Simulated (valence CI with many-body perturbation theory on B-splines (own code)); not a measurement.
# Sg75+: calculated level list

Level of theory: configuration interaction combined with many-body perturbation theory (CI+MBPT): three valence electrons over a frozen Dirac-Fock core [Ar] 3d10, a basis of 11 s, 11 p, 10 d, 8 f, 5 g, 2 h functions for each j, with the one-electron correlation potential Σ1, the two-electron term Σ2, the three-electron term Σ3, Breit, model QED; selected CI, second order for the rest, scaled by the run's own slope (own B-spline code, finite nucleus).

The last digits are not significant, and no measured levels were compared; by estimate large intervals hold to a few tenths of a per cent, small ones and those within an open d or f shell to about a per cent.

Levels 136 to 177 of 177, with energies above the lowest level, (4s^2 4p1/2) J=1/2. "Leading %" is the weight of the configuration and term that name the level; weights of strongly mixed levels are sums over their largest components and can fall short, so below about 35 % the name and the second component can differ from the true leading terms, or belong to a minority configuration. In the jj column 3d3/2^4 stands for four electrons in 3d with j = 3/2. Lifetimes count E1, E2, E3, M1 and M2 decay at the calculated energies, and are blank where another channel may lead or the interval is too uncertain; long ones can be off by a factor of two.

| No. | Configuration | Term | J | E (eV) | Leading % | Lifetime | Leading jj |
| --- | --- | --- | --- | --- | --- | --- | --- |
| 136 | 4s.4d.4f | 2P° | 3/2 | 2566.2 | 34 | 47.6 fs | 4s 4d3/2 4f5/2 (96 %) |
| 137 | 4s.4d.4f | 4D° | 1/2 | 2568.1 | 49 | 43.5 fs | 4s 4d3/2 4f5/2 (95 %) |
| 138 | 4s.4d.4f | 4F° | 7/2 | 2584.5 | 34 | 59.3 fs | 4s 4d3/2 4f7/2 (95 %) |
| 139 | 4s.4d.4f | 4G° | 9/2 | 2584.8 | 31 | 53.7 fs | 4s 4d3/2 4f7/2 (96 %) |
| 140 | 4s.4d.4f | 4P° | 5/2 | 2590.3 | 34 | 57.7 fs | 4s 4d3/2 4f7/2 (98 %) |
| 141 | 4p.4d2 | 4D° | 7/2 | 2591.7 | 34 | 188 fs | 4p1/2 4d5/2^2 (83 %) |
| 142 | 4p.4d2 | 2G° | 9/2 | 2593.7 | 36 | 292 fs | 4p1/2 4d5/2^2 (93 %) |
| 143 | 4s.4d.4f | 4H° | 11/2 | 2594.6 | 53 | 52.5 fs | 4s 4d3/2 4f7/2 (92 %) |
| 144 | 4p.4d2 | 2D° | 3/2 | 2596.3 | 28 | 288 fs | 4p1/2 4d5/2^2 (94 %) |
| 145 | 4s.4d.4f | 2G° | 7/2 | 2596.8 | 26 | 49.2 fs | 4s 4d3/2 4f7/2 (81 %) |
| 146 | 4p.4d2 | 2F° | 5/2 | 2597.7 | 38 | 293 fs | 4p1/2 4d5/2^2 (95 %) |
| 147 | 4s.4d.4f | 2H° | 9/2 | 2598.5 | 59 | 55.9 fs | 4s 4d3/2 4f7/2 (93 %) |
| 148 | 4s.4d.4f | 2F° | 5/2 | 2602.9 | 34 | 45.5 fs | 4s 4d3/2 4f7/2 (94 %) |
| 149 | 4s.4d.4f | 2P° | 3/2 | 2608.4 | 41 | 44.6 fs | 4s 4d3/2 4f7/2 (89 %) |
| 150 | 4p.4d2 | 2P° | 1/2 | 2611.6 | 69 | 306 fs | 4p1/2 4d5/2^2 (97 %) |
| 151 | 4s2.5p | 2P° | 1/2 | 2630.9 | 99 | 29.2 fs | 4s^2 5p1/2 (99 %) |
| 152 | 4s.4d.4f | 4G° | 9/2 | 2674.0 | 51 | 344 fs | 4s 4d5/2 4f5/2 (98 %) |
| 153 | 4s.4d.4f | 4G° | 7/2 | 2674.5 | 32 | 318 fs | 4s 4d5/2 4f5/2 (98 %) |
| 154 | 4s.4d.4f | 4D° | 5/2 | 2676.4 | 40 | 314 fs | 4s 4d5/2 4f5/2 (98 %) |
| 155 | 4s.4d.4f | 4D° | 3/2 | 2680.5 | 46 | 307 fs | 4s 4d5/2 4f5/2 (98 %) |
| 156 | 4s.4d.4f | 2H° | 11/2 | 2684.1 | 46 | 322 fs | 4s 4d5/2 4f5/2 (90 %) |
| 157 | 4s.4d.4f | 4P° | 1/2 | 2684.3 | 80 | 321 fs | 4s 4d5/2 4f5/2 (99 %) |
| 158 | 4s.4d.4f | 2G° | 7/2 | 2686.6 | 62 | 284 fs | 4s 4d5/2 4f5/2 (94 %) |
| 159 | 4s.4d.4f | 2F° | 5/2 | 2691.2 | 55 | 302 fs | 4s 4d5/2 4f5/2 (97 %) |
| 160 | 4s.4d.4f | 2D° | 3/2 | 2694.6 | 53 | 298 fs | 4s 4d5/2 4f5/2 (92 %) |
| 161 | 4s.4d.4f | 2H° | 9/2 | 2696.8 | 68 | 275 fs | 4s 4d5/2 4f5/2 (94 %) |
| 162 | 4s.4d.4f | 2P° | 1/2 | 2701.1 | 71 | 254 fs | 4s 4d5/2 4f5/2 (96 %) |
| 163 | 4s.4d.4f | 4H° | 13/2 | 2703.7 | 100 | 654 fs | 4s 4d5/2 4f7/2 (100 %) |
| 164 | 4s.4p.5s | 4P° | 1/2 | 2705.3 | 83 | 14.2 fs | 4s 4p1/2 5s (99 %) |
| 165 | 4p.4d.4f | 4I | 9/2 | 2707.6 | 59 | 4.91 ps | 4p1/2 4d3/2 4f5/2 (100 %) |
| 166 | 4s.4d.4f | 4F° | 9/2 | 2709.0 | 63 | 466 fs | 4s 4d5/2 4f7/2 (99 %) |
| 167 | 4s.4p.5s | 4P° | 3/2 | 2717.2 | 58 | 13.0 fs | 4s 4p1/2 5s (100 %) |
| 168 | 4s.4d.4f | 2F° | 7/2 | 2719.8 | 58 | 443 fs | 4s 4d5/2 4f7/2 (95 %) |
| 169 | 4s.4d.4f | 2H° | 11/2 | 2720.9 | 77 | 542 fs | 4s 4d5/2 4f7/2 (96 %) |
| 170 | 4p.4d.4f | 4G | 5/2 | 2722.2 | 42 | 277 fs | 4p1/2 4d3/2 4f5/2 (99 %) |
| 171 | 4s.4d.4f | 2D° | 5/2 | 2723.5 | 46 | 407 fs | 4s 4d5/2 4f7/2 (98 %) |
| 172 | 4s.4p.5s | 2P° | 1/2 | 2726.6 | 94 | 14.5 fs | 4s 4p1/2 5s (100 %) |
| 173 | 4p.4d.4f | 4H | 7/2 | 2727.2 | 48 | 417 fs | 4p1/2 4d3/2 4f5/2 (98 %) |
| 174 | 4s.4d.4f | 4G° | 11/2 | 2728.1 | 55 | 352 fs | 4s 4d5/2 4f7/2 (95 %) |
| 175 | 4s.4d.4f | 2D° | 3/2 | 2729.1 | 50 | 386 fs | 4s 4d5/2 4f7/2 (92 %) |
| 176 | 4p.4d.4f | 2D | 3/2 | 2730.0 | 38 | 218 fs | 4p1/2 4d3/2 4f5/2 (95 %) |
| 177 | 4s.4d.4f | 2F° | 7/2 | 2731.4 | 55 | 359 fs | 4s 4d5/2 4f7/2 (98 %) |

The calculation behind this took 2.1 min of wall time on one thread of Intel Xeon Platinum 8259CL (Skylake/Cascade Lake). The host was shared with other jobs.
